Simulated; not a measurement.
`CB[SiH2]C` → `CBC` + `[SiH2]`  (silylene formation by 1,1-elimination)

Gas-phase electronic energies from the program, PBE0-D4/def2-TZVP geometries. CCSD(T)/CBS is the MP2 limit (def2-TZVPP, def2-QZVPP) plus CCSD(T) − MP2 in def2-TZVPP, frozen cores. This one scheme is used for every species. Functionals use def2-TZVPP. B3LYP here is the variant with VWN-RPA as its local correlation; programs differ in this. Each species was taken in one conformer, which may not be the lowest.

`CB[SiH2]C`:

Z-matrix (Å, degrees):
```
C
B 1 1.552
H 1 1.093 2 114.5
H 1 1.091 2 116.4 3 130.5
H 1 1.105 2 103.1 3 -113.5
Si 2 2.018 1 124.7 3 -150.2
H 2 1.202 1 117.9 3 33.1
C 6 1.879 2 114.9 1 1.1
H 6 1.496 2 107.7 1 123.2
H 6 1.495 2 109.0 1 -122.1
H 8 1.092 6 111.3 2 179.3
H 8 1.093 6 110.9 2 -60.5
H 8 1.093 6 110.8 2 59.2
```

`CBC`:

Cartesian coordinates in Å:
```
C -0.053 0.961 -0.992
B 0.567 -0.068 0.001
C -0.279 -0.922 0.991
H -0.048 0.461 -1.974
H 0.554 1.860 -1.128
H -1.088 1.239 -0.783
H 1.763 -0.208 0.004
H 0.106 -1.934 1.140
H -1.349 -0.960 0.771
H -0.173 -0.428 1.970
```

`[SiH2]`:

Cartesian coordinates in Å:
```
Si -0.201 -0.650 0.208
H -0.497 0.765 0.694
H 0.697 -0.115 -0.902
```

```tsv
level	ΔE (kJ/mol)	difference from CCSD(T)/CBS
PBE-D4	213.5	9.3
B3LYP-D4	198.6	-5.6
B2PLYP	196.0	-8.2
B3LYP	185.8	-18.4
HF/def2-TZVPP	178.0	-26.2
MP2/def2-TZVPP	212.3	8.1
SCS-MP2/def2-TZVPP	200.9	-3.3
SCS-MP2/def2-QZVPP	205.1	0.9
HF/CBS(def2)	178.5	-25.7
MP2/CBS(def2)	218.9	14.7
CCSD(T)/CBS	204.2	0
```

Largest T1 diagnostic among the species: 0.014.

The D4 term adds +12.9 kJ/mol with B3LYP and +7.1 kJ/mol with PBE0; it sums over pairs of atoms, weighted by their polarisabilities, and B3LYP, whose exchange is more repulsive, gets the larger term. In def2-TZVPP, CCSD(T) changes the Hartree–Fock value by +19.6 kJ/mol (the triples alone add +5.0 kJ/mol) and MP2 changes it by +34.3 kJ/mol. From PBE to PBE0 (25 % exact exchange), in def2-TZVPP and without D4, ΔE moves by +6.6 kJ/mol.

CCSD(T)/CBS has its own doubt, a few kJ/mol and more with outer-core shells, so smaller differences from it don't rank the levels.

Wall-clock times of runs on species here (3 to 13 atoms): PBE-D4/def2-TZVPP single point (3 runs), 0.3 to 2.5 s each on 2 to 4 threads; PBE0-D4/def2-TZVPP single point (3 runs), 0.25 to 3 s each on 2 to 4 threads; B3LYP-D4/def2-TZVPP single point (3 runs), 0.3 to 4.4 s each on 2 to 4 threads; MP2/def2-QZVPP single point (2 runs), 17 to 23 s each on 2 to 4 threads; CCSD(T)/def2-TZVPP single point (3 runs), 0.35 to 78 s each on 2 to 4 threads; PBE0-D4/def2-TZVP vibrational analysis (2 runs), 0.9 to 88 s each on 2 threads. The processor was Arm Neoverse V2 (where recorded). Some hosts were shared, so the times are rough. The program was a development build.
